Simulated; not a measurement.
Ionisation ladder of astatine, from At66+ to At84+. Each ion is in the ground configuration listed by NIST, and IE = E(next ion) - E(this ion), with E = 0 for the bare nucleus. Method: Dirac Kohn-Sham, PBE, spin-unpolarised, spherical densities, point nucleus; open shells are shared between the two j in proportion to 2j + 1; computed with a radial shooting solver on a logarithmic mesh with Libxc functionals.

At66+: configuration [Ar] 3d1; E (hartree) -18054.1531; IE, Delta-SCF (eV) 7488.1; IE, NIST (eV) 7570; kind theory; error (eV) -81.9
At67+: configuration [Ar]; E (hartree) -17778.9710; IE, Delta-SCF (eV) 8280.2; IE, NIST (eV) 8030; kind theory; error (eV) +250.2
At68+: configuration [Ne] 3s2 3p5; E (hartree) -17474.6808; IE, Delta-SCF (eV) 8430.9; IE, NIST (eV) 8180; kind theory; error (eV) +250.9
At69+: configuration [Ne] 3s2 3p4; E (hartree) -17164.8518; IE, Delta-SCF (eV) 8582.0; IE, NIST (eV) 8330; kind theory; error (eV) +252.0
At70+: configuration [Ne] 3s2 3p3; E (hartree) -16849.4685; IE, Delta-SCF (eV) 8733.4; IE, NIST (eV) 8480; kind theory; error (eV) +253.4
At71+: configuration [Ne] 3s2 3p2; E (hartree) -16528.5214; IE, Delta-SCF (eV) 8884.9; IE, NIST (eV) 9330; kind theory; error (eV) -445.1
At72+: configuration [Ne] 3s2 3p1; E (hartree) -16202.0091; IE, Delta-SCF (eV) 9036.0; IE, NIST (eV) 9500; kind theory; error (eV) -464.0
At73+: configuration [Ne] 3s2; E (hartree) -15869.9423; IE, Delta-SCF (eV) 9875.7; IE, NIST (eV) 9830; kind theory; error (eV) +45.7
At74+: configuration [Ne] 3s1; E (hartree) -15507.0168; IE, Delta-SCF (eV) 10023.6; IE, NIST (eV) 9990; kind theory; error (eV) +33.6
At75+: configuration [Ne]; E (hartree) -15138.6551; IE, Delta-SCF (eV) 22170; IE, NIST (eV) 21210; kind theory; error (eV) +959.7
At76+: configuration [He] 2s2 2p5; E (hartree) -14323.9327; IE, Delta-SCF (eV) 22583; IE, NIST (eV) 21600; kind theory; error (eV) +983.3
At77+: configuration [He] 2s2 2p4; E (hartree) -13494.0113; IE, Delta-SCF (eV) 22999; IE, NIST (eV) 22030; kind theory; error (eV) +968.7
At78+: configuration [He] 2s2 2p3; E (hartree) -12648.8253; IE, Delta-SCF (eV) 23415; IE, NIST (eV) 22420; kind theory; error (eV) +995.4
At79+: configuration [He] 2s2 2p2; E (hartree) -11788.3267; IE, Delta-SCF (eV) 23833; IE, NIST (eV) 25580; kind theory; error (eV) -1747.4
At80+: configuration [He] 2s2 2p1; E (hartree) -10912.4949; IE, Delta-SCF (eV) 24249; IE, NIST (eV) 26090; kind theory; error (eV) -1840.7
At81+: configuration [He] 2s2; E (hartree) -10021.3497; IE, Delta-SCF (eV) 26847; IE, NIST (eV) 26730; kind theory; error (eV) +117.0
At82+: configuration [He] 2s1; E (hartree) -9034.7406; IE, Delta-SCF (eV) 27205; IE, NIST (eV) 27139.0; kind theory; error (eV) +65.6
At83+: configuration [He]; E (hartree) -8034.9903; IE, Delta-SCF (eV) 108607; IE, NIST (eV) 107930.0; kind theory; error (eV) +676.7
At84+: configuration 1s1; E (hartree) -4043.7675; IE, Delta-SCF (eV) 110037; IE, NIST (eV) 109887; kind theory; error (eV) +149.3

Reference values: NIST Atomic Spectra Database (exp. = measured, semi-emp. = semi-empirical, theory = theoretical value adopted there). Errors are taken from the NIST values before rounding. The ionisation energy per charge of the ion left behind rises most, in proportion, at At83+ ([He]), from 327.77 to 1292.9 eV. Spin polarisation and multiplet splitting are left out, so open shells lie too high by an amount that depends on their filling. Sharing an open shell by 2j + 1 raises it above the true ground level by a part of the spin-orbit splitting, which enters the differences from NIST. Nuclear size, the Breit interaction and QED, all absent here, shift the 1s and 2s values of heavy ions.

Beside tabulated values, note that spin-unpolarised runs miss the spin-polarisation part of the exchange energy of open shells.

Run times: 19 timed runs behind this needed 0.03 to 0.11 s of wall time each (median 0.06 s), on one thread (processor not recorded).
